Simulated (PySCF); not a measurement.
A series of related compounds: SMILES CN(C)P1CCC(=O)CC1, C₇H₁₄NOP; SMILES O=C1CCP(C2CC2)CC1, C₈H₁₃OP; SMILES C1CP(C)CCC1=O, C₆H₁₁OP; SMILES C[SiH2]P1CCC(=O)CC1, C₆H₁₃OPSi; SMILES O=C1CCPCC1, C₅H₉OP; `C#CCP1CCC(=O)CC1`, C₈H₁₁OP; SMILES C1C(=O)CCP(CC)C1, C₇H₁₃OP.

All values are calculated (PySCF): GFN2-xTB geometry, NMR shieldings at PBE0/pcSseg-1/GIAO. Fast rotation and ring inversion assumed for equivalent nuclei, a single conformation, non-relativistic Hamiltonian, in vacuum.

δ = σ(ref) − σ, references computed at the same level: H3PO4 for 31P; 17O vs H2O.

Problem. How does the 31P shift change along the series?

Solution. 
```
           compound                     change  δ (ppm)  HOMO–LUMO gap (eV)
  CN(C)P1CCC(=O)CC1       CH3 replaced by NMe2     33.9                5.44
  O=C1CCP(C2CC2)CC1        CH3 replaced by cPr    -47.7                6.55
      CP1CCC(=O)CC1                       base    -76.0                6.44
C[SiH2]P1CCC(=O)CC1    CH3 replaced by SiH2CH3   -135.4                6.35
         O=C1CCPCC1          CH3 replaced by H    -81.5                6.53
   C#CCP1CCC(=O)CC1  CH3 replaced by propargyl    -63.3                6.55
     CCP1CCC(=O)CC1       CH3 replaced by C2H5    -62.3                6.43
```

Problem. How does the 17O shift change along the series?

Solution. 
```tsv
compound	change	δ (ppm)	HOMO–LUMO gap (eV)
CN(C)P1CCC(=O)CC1	CH3 replaced by NMe2	683.7	5.44
O=C1CCP(C2CC2)CC1	CH3 replaced by cPr	685.4	6.55
CP1CCC(=O)CC1	base	685.3	6.44
C[SiH2]P1CCC(=O)CC1	CH3 replaced by SiH2CH3	683.3	6.35
O=C1CCPCC1	CH3 replaced by H	682.1	6.53
C#CCP1CCC(=O)CC1	CH3 replaced by propargyl	685.6	6.55
CCP1CCC(=O)CC1	CH3 replaced by C2H5	684.4	6.43
```

Time and hardware: 7 timed runs behind this (PBE0/pcSseg-1 NMR shielding; inputs of 16 to 24 atoms) took 27 s to 2.5 min of wall time each (median 2.3 min), on one thread of AMD EPYC 9R45 or Arm Neoverse N1 (where recorded). Some hosts were shared with other jobs, which can slow a run.
